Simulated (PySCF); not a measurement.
**Computed structure and properties of [Lu(NC)2]+**

System: [Lu(NC)2]+ (singlet in the valence; each metal's 4f electrons, 14 of them, lie in its core potential, out of spins and levels); start: template (C2v). Method: PySCF 2.14.0, RKS PBE0, Lu lcecp-1-SVP with ECP60, N def2-SVP, C def2-SVP; non-relativistic Hamiltonian with scalar-relativistic core potentials where named; density fitting; no spin-orbit coupling.

Input of the relaxation:

```python
mol = gto.M(atom='''
Lu     0.00000     0.00000    -0.26382
N      2.07550    -0.00000     0.66498
C      3.15250    -0.00000     1.14708
N     -2.07550     0.00000     0.66498
C     -3.15250     0.00000     1.14708''',
    basis={'Lu': 'lcecp-1-SVP', 'N': 'def2-SVP', 'C': 'def2-SVP'},
    ecp={'Lu': 'lcecp-1-SVP'},
    charge=1, spin=0)
mf = dft.RKS(mol, xc='PBE0')
mf.grids.atom_grid = (50, 194)  # f atoms: unpruned, at least (60, 302)
mf = mf.density_fit()  # fitting sets: Lu AutoAux, N def2-universal-JKFIT, C def2-universal-JKFIT
mf.conv_tol = 1e-08; mf.max_cycle = 55
mf.kernel(dm0)  # dm0: converged density of the start geometry
# quasi-Newton relaxation in Cartesian coordinates to a largest gradient under 0.00045 Eh/bohr, steps kept in the point group
```

Run from Python with OMP_NUM_THREADS=2; the lines above give its settings. Where DIIS fails, smearing, a level shift and second-order steps follow.
It took 32 s on 2 threads of Arm Neoverse V2, on a shared host, from the converged density of the start.

Course of the relaxation:

| step | energy above end (eV) | largest force component within the symmetry (eV/Å) |
| --- | --- | --- |
| 0 | 0.8057 | 4.166 |
| 1 | 0.3148 | 1.957 |
| 2 | 0.1091 | 0.913 |
| 3 | 0.0731 | 0.266 |
| 4 | 0.0448 | 0.415 |
| 5 | 0.0165 | 0.394 |
| 6 | 0.0060 | 0.186 |
| 7 | 0.0037 | 0.072 |
| 8 | 0.0033 | 0.084 |
| 9 | 0.0016 | 0.153 |
| 10 | 0.0006 | 0.126 |
| 11 | 0.0000 | 0.024 |
| 12 | 0.0000 | 0.049 |
| 13 | 0.0000 | 0.001 |

Relaxed geometry (C2v):

```xyz
5

Lu    0.0000    0.0000   -0.4997
N     1.7144    0.0000    0.6297
C     2.7062    0.0000    1.3003
N    -1.7144    0.0000    0.6297
C    -2.7062    0.0000    1.3003
```

```
    contact      Å
Lu1–N2 (NC)  2.053
Lu1–N4 (NC)  2.053
```

On the finer grid (75, 302):

```yaml
HOMO: -12.95 eV
LUMO: -8.77 eV
Dipole_about_the_centre_of_mass: 7.13 D
Set_of_Mulliken_populations_of_Lu1_outside_the_core_potential: s 2.27, p 6.19, d 0.97, f 0.05
D3_BJ_dispersion_energy_not_in_the_energies: -0.109 eV
```

| atom | Mulliken (e) | Löwdin (e) | spin (e) |
| --- | --- | --- | --- |
| Lu1 | 1.52 | 1.21 | 0.00 |
| N2 | -0.32 | -0.22 | 0.00 |
| C3 | 0.05 | 0.11 | 0.00 |
| N4 | -0.32 | -0.22 | 0.00 |
| C5 | 0.05 | 0.11 | 0.00 |

The 4f levels lie in the core potential and are missing.

On the grid (50, 194), as all that follows. Harmonic modes: a minimum; lowest 61 cm⁻¹ (negative: unstable), highest 2095 cm⁻¹, zero-point energy 0.363 eV.

Taking off one NC (charge -1, singlet; the rest: singlet) in vacuum, both parts rigid, costs 14.35 eV; the small basis without counterpoise inflates it. Most of it is the attraction of opposite charges; other ways to part are cheaper, and one spin state was tried for the rest.

Rigid scan of NC along the line from its metal:

```json
{"distance to N2 (Å)": "1.75", "energy (eV)": "1.448"}
{"distance to N2 (Å)": "1.85", "energy (eV)": "0.554"}
{"distance to N2 (Å)": "1.95", "energy (eV)": "0.119"}
{"distance to N2 (Å)": "2.05", "energy (eV)": "0.000"}
{"distance to N2 (Å)": "2.15", "energy (eV)": "0.091"}
{"distance to N2 (Å)": "2.25", "energy (eV)": "0.318"}
{"distance to N2 (Å)": "2.45", "energy (eV)": "0.986"}
{"distance to N2 (Å)": "2.75", "energy (eV)": "2.110"}
{"distance to N2 (Å)": "3.15", "energy (eV)": "3.360"}
{"distance to N2 (Å)": "3.65", "energy (eV)": "4.409"}
```

One start shape was tried, so this needn't be the lowest isomer.

An lcecp potential fixes the number of 4f electrons, so in runs with it no electron can move into or out of that shell.
